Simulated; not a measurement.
`C=C[Si](N)(F)Cl` + H–F → `N[Si](F)(F)Cl` + `C=C`  (ligand exchange at the Si–C bond)

Calculated with an electronic-structure code (gas phase, PBE0-D4/def2-TZVP geometries, no zero-point term in ΔE). CCSD(T)/CBS is the MP2 limit (def2-TZVPP, def2-QZVPP) plus CCSD(T) − MP2 in def2-TZVPP, frozen cores. This one scheme is used for every species. DFT in def2-TZVPP. HSE06 is defined as in plane-wave codes. Each species was taken in one conformer, which may not be the lowest.

`C=C[Si](N)(F)Cl`:

Cartesian coordinates in Å:
```
C 1.724 -0.126 -0.637
C 0.840 0.826 -0.346
Si -0.899 0.435 0.106
N -1.080 -1.191 0.546
F -1.908 0.668 -1.103
Cl -1.474 1.787 1.547
H 2.753 0.103 -0.896
H 1.447 -1.176 -0.630
H 1.159 1.865 -0.365
H -1.981 -1.630 0.440
H -0.582 -1.562 1.338
```

H–F:

Z-matrix (Å, degrees):
```
F
H 1 0.920
```

`N[Si](F)(F)Cl`:

```xyz
7

N    -0.180    0.719   -0.799
Si    0.205   -0.284    0.488
F     1.738   -0.644    0.408
F    -0.091    0.481    1.834
Cl   -0.793   -2.049    0.603
H    -1.034    1.252   -0.806
H     0.156    0.525   -1.728
```

`C=C`:

Cartesian coordinates in Å:
```
C 0.627 -0.142 -0.156
C -0.627 0.142 0.156
H 0.918 -0.396 -1.169
H 1.415 -0.134 0.589
H -0.918 0.396 1.169
H -1.415 0.134 -0.589
```

CCSD(T)/CBS gives -138.3 kJ/mol.

Another level gave -150.1 kJ/mol. Which?
A. HSE06-D4/def2-TZVPP
B. HF/def2-TZVPP
C. CCSD(T)/def2-TZVPP
D. BLYP/def2-TZVPP

D. BLYP -150.1, CCSD(T)/def2-TZVPP -139.6, HSE06-D4 -131.6, HF/def2-TZVPP -166.6 kJ/mol.

Largest T1 diagnostic among the species: 0.011.

Leaving LDA and LC-ωPBE aside and taking each functional with its dispersion term where it has one, the values, not all of them listed here, spread over 27.4 kJ/mol, from B97M-V to revPBE-D4. LDA lies +3.4 kJ/mol from PBE without D4. The D4 term adds +11.2 kJ/mol with B3LYP and +6.4 kJ/mol with PBE0; it sums over pairs of atoms, weighted by their polarisabilities, and B3LYP, whose exchange is more repulsive, gets the larger term. From PBE to PBE0 (25 % exact exchange), in def2-TZVPP and without D4, ΔE moves by −3.2 kJ/mol.

CCSD(T)/CBS has its own doubt, a few kJ/mol and more with outer-core shells, so smaller differences from it don't rank the levels.

B3LYP here is the variant with VWN-RPA as its local correlation; programs differ in this.

Wall-clock times of runs on species here (2 to 11 atoms): revPBE-D4/def2-TZVPP single point (4 runs), 0.15 to 3.8 s each on 2 to 4 threads; PBE0-D4/def2-TZVPP single point (4 runs), 0.15 to 8.5 s each on 2 to 4 threads; B97M-V/def2-TZVPP single point (4 runs), 0.45 to 11 s each on 2 to 4 threads; CCSD(T)/def2-QZVPP single point (3 runs), 0.75 to 40 s each on 2 threads, plus one NVIDIA H100 GPU for 2 of the runs; CCSD(T)/def2-TZVPP single point (4 runs), 0.25 s to 4.8 min each on 2 to 4 threads, plus one NVIDIA H100 GPU for one of the runs; MP2/def2-QZVPP single point, 28 s on 4 threads. They ran on AMD EPYC 7R13 or Arm Neoverse V2 (where recorded). Some hosts and some GPUs were shared, so the times are rough. The program was a development build.
